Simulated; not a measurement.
The input:
Input:
```yaml
crystal:
  periodic: [false, false, false]
  atoms:
    - {symbol: I, position_ang: [0.00000000, 0.00000000, 0.00000000]}
basis:
  gaussian:
    orbitals: def2-TZVPP
hamiltonian:
  xc: pbe
magnetization: {spin_polarized: true, initial_magnetization: 1}
```

What does this run give for the <S^2>, number of basis functions, total energy?


```yaml
"<S^2>": 0.752
number_of_basis_functions: 50
total_energy: -297.665478 Ha
```
